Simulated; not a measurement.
Excited configurations of Bh: one electron is placed in a higher orbital outside [Rn] 5f14 6d4 7s2. The ground configuration is [Rn] 5f14 6d5 7s2. All-electron calculation, scalar-relativistic Kohn-Sham, PBE, spin-polarised, spherical densities, finite nucleus; open shells are filled with parallel spins first (spin-orbit coupling, left out, can overturn this in heavy ions); Fermi nuclear charge, rms radius 5.97 fm (estimated from 0.836 A^(1/3) + 0.57 fm). Program: a radial shooting solver on a logarithmic mesh with Libxc functionals. Excitation = E - E(ground); binding = E(ion) - E, where the ion is the core of charge +1; n* = 1/sqrt(2 binding) in atomic units, and the quantum defect is n - n*.

| outer orbital | excitation (eV) | binding (eV) | quantum defect | <r> (bohr) |
|---|---|---|---|---|
| 7p | 4.588 | 4.904 | 5.334 | 4.320 |
| 7d | 7.824 | 1.668 | 4.144 | 10.13 |
| 7f | 8.808 | 0.684 | 2.540 | 27.67 |

The Delta-SCF ionisation energy is 9.492 eV (NIST Atomic Spectra Database: 7.7 eV, semi-empirical). Self-interaction in the functional shifts the binding energies and quantum defects, so they are the method's values and not measured ones. Open shells are spherical and high-spin; term and fine-structure splittings are not resolved. Spin-orbit splitting is averaged out at the scalar-relativistic level.

Timing: 5 timed runs behind this took 0.35 to 1.1 s of wall time each (median 0.4 s), on one thread (processor not recorded).
